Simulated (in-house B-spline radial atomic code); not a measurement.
Orbital energies and mean radii along the 24-electron series, configuration [Ar] 3d6. The effective charge is n√(-2ε), a non-relativistic measure. Computed with a B-spline radial code for spherical atoms: Dirac-Hartree-Fock, average of the configuration, finite nuclei.

```json
{"ion": "Bk73+", "Z": "97", "energy of 3p1/2 (Eh)": "-414.5", "mean radius of 3p1/2 (bohr)": "0.12249", "energy of 3s1/2 (Eh)": "-427.83", "mean radius of 3s1/2 (bohr)": "0.13122", "energy of 3d3/2 (Eh)": "-349.53", "mean radius of 3d3/2 (bohr)": "0.11919", "effective charge of 3p1/2": "86.377"}
{"ion": "Cf74+", "Z": "98", "energy of 3p1/2 (Eh)": "-426.69", "mean radius of 3p1/2 (bohr)": "0.1205", "energy of 3s1/2 (Eh)": "-440.24", "mean radius of 3s1/2 (bohr)": "0.12918", "energy of 3d3/2 (Eh)": "-358.81", "mean radius of 3d3/2 (bohr)": "0.11763", "effective charge of 3p1/2": "87.638"}
{"ion": "Es75+", "Z": "99", "energy of 3p1/2 (Eh)": "?", "mean radius of 3p1/2 (bohr)": "?", "energy of 3s1/2 (Eh)": "?", "mean radius of 3s1/2 (bohr)": "?", "energy of 3d3/2 (Eh)": "?", "mean radius of 3d3/2 (bohr)": "?", "effective charge of 3p1/2": "?"}
{"ion": "Fm76+", "Z": "100", "energy of 3p1/2 (Eh)": "-451.86", "mean radius of 3p1/2 (bohr)": "0.11662", "energy of 3s1/2 (Eh)": "-465.88", "mean radius of 3s1/2 (bohr)": "0.12519", "energy of 3d3/2 (Eh)": "-377.77", "mean radius of 3d3/2 (bohr)": "0.11462", "effective charge of 3p1/2": "90.186"}
{"ion": "Md77+", "Z": "101", "energy of 3p1/2 (Eh)": "-464.87", "mean radius of 3p1/2 (bohr)": "0.11473", "energy of 3s1/2 (Eh)": "-479.12", "mean radius of 3s1/2 (bohr)": "0.12324", "energy of 3d3/2 (Eh)": "-387.45", "mean radius of 3d3/2 (bohr)": "0.11316", "effective charge of 3p1/2": "91.474"}
{"ion": "No78+", "Z": "102", "energy of 3p1/2 (Eh)": "-478.16", "mean radius of 3p1/2 (bohr)": "0.11287", "energy of 3s1/2 (Eh)": "-492.64", "mean radius of 3s1/2 (bohr)": "0.12133", "energy of 3d3/2 (Eh)": "-397.27", "mean radius of 3d3/2 (bohr)": "0.11173", "effective charge of 3p1/2": "92.773"}
{"ion": "Lr79+", "Z": "103", "energy of 3p1/2 (Eh)": "-491.75", "mean radius of 3p1/2 (bohr)": "0.11103", "energy of 3s1/2 (Eh)": "-506.46", "mean radius of 3s1/2 (bohr)": "0.11945", "energy of 3d3/2 (Eh)": "-407.21", "mean radius of 3d3/2 (bohr)": "0.11033", "effective charge of 3p1/2": "94.083"}
{"ion": "Rf80+", "Z": "104", "energy of 3p1/2 (Eh)": "-505.66", "mean radius of 3p1/2 (bohr)": "0.10923", "energy of 3s1/2 (Eh)": "-520.59", "mean radius of 3s1/2 (bohr)": "0.1176", "energy of 3d3/2 (Eh)": "-417.29", "mean radius of 3d3/2 (bohr)": "0.10897", "effective charge of 3p1/2": "95.404"}
{"ion": "Db81+", "Z": "105", "energy of 3p1/2 (Eh)": "?", "mean radius of 3p1/2 (bohr)": "?", "energy of 3s1/2 (Eh)": "?", "mean radius of 3s1/2 (bohr)": "?", "energy of 3d3/2 (Eh)": "?", "mean radius of 3d3/2 (bohr)": "?", "effective charge of 3p1/2": "?"}
{"ion": "Sg82+", "Z": "106", "energy of 3p1/2 (Eh)": "?", "mean radius of 3p1/2 (bohr)": "?", "energy of 3s1/2 (Eh)": "?", "mean radius of 3s1/2 (bohr)": "?", "energy of 3d3/2 (Eh)": "?", "mean radius of 3d3/2 (bohr)": "?", "effective charge of 3p1/2": "?"}
{"ion": "Bh83+", "Z": "107", "energy of 3p1/2 (Eh)": "-549.32", "mean radius of 3p1/2 (bohr)": "0.10397", "energy of 3s1/2 (Eh)": "-564.89", "mean radius of 3s1/2 (bohr)": "0.11221", "energy of 3d3/2 (Eh)": "-448.33", "mean radius of 3d3/2 (bohr)": "0.10503", "effective charge of 3p1/2": "99.437"}
{"ion": "Hs84+", "Z": "108", "energy of 3p1/2 (Eh)": "-564.57", "mean radius of 3p1/2 (bohr)": "0.10226", "energy of 3s1/2 (Eh)": "-580.34", "mean radius of 3s1/2 (bohr)": "0.11046", "energy of 3d3/2 (Eh)": "-458.95", "mean radius of 3d3/2 (bohr)": "0.10377", "effective charge of 3p1/2": "100.81"}
{"ion": "Mt85+", "Z": "109", "energy of 3p1/2 (Eh)": "-580.18", "mean radius of 3p1/2 (bohr)": "0.10057", "energy of 3s1/2 (Eh)": "-596.12", "mean radius of 3s1/2 (bohr)": "0.10874", "energy of 3d3/2 (Eh)": "-469.7", "mean radius of 3d3/2 (bohr)": "0.10254", "effective charge of 3p1/2": "102.19"}
{"ion": "Ds86+", "Z": "110", "energy of 3p1/2 (Eh)": "-596.16", "mean radius of 3p1/2 (bohr)": "0.098909", "energy of 3s1/2 (Eh)": "-612.27", "mean radius of 3s1/2 (bohr)": "0.10705", "energy of 3d3/2 (Eh)": "-480.59", "mean radius of 3d3/2 (bohr)": "0.10133", "effective charge of 3p1/2": "103.59"}
```

Task: Fill in the row of Es75+.

Result: energy of 3p1/2 (Eh): -439.14; mean radius of 3p1/2 (bohr): 0.11855; energy of 3s1/2 (Eh): -452.93; mean radius of 3s1/2 (bohr): 0.12716; energy of 3d3/2 (Eh): -368.23; mean radius of 3d3/2 (bohr): 0.11611; effective charge of 3p1/2: 88.907.

Task: Fill in the row of Db81+.

Result: energy of 3p1/2 (Eh): -519.88; mean radius of 3p1/2 (bohr): 0.10745; energy of 3s1/2 (Eh): -535.03; mean radius of 3s1/2 (bohr): 0.11577; energy of 3d3/2 (Eh): -427.5; mean radius of 3d3/2 (bohr): 0.10763; effective charge of 3p1/2: 96.736.

Task: Fill in the row of Sg82+.

Result: energy of 3p1/2 (Eh): -534.43; mean radius of 3p1/2 (bohr): 0.1057; energy of 3s1/2 (Eh): -549.79; mean radius of 3s1/2 (bohr): 0.11398; energy of 3d3/2 (Eh): -437.85; mean radius of 3d3/2 (bohr): 0.10632; effective charge of 3p1/2: 98.08.

Task: How does the screening of 3p1/2 change?

Result: Z less the effective charge goes from 10.62 at Z = 97 to 6.41 at Z = 110.

Timing: 14 timed runs behind this needed 0.46 to 0.89 s of wall time each (median 0.54 s), on one thread (processor not recorded).
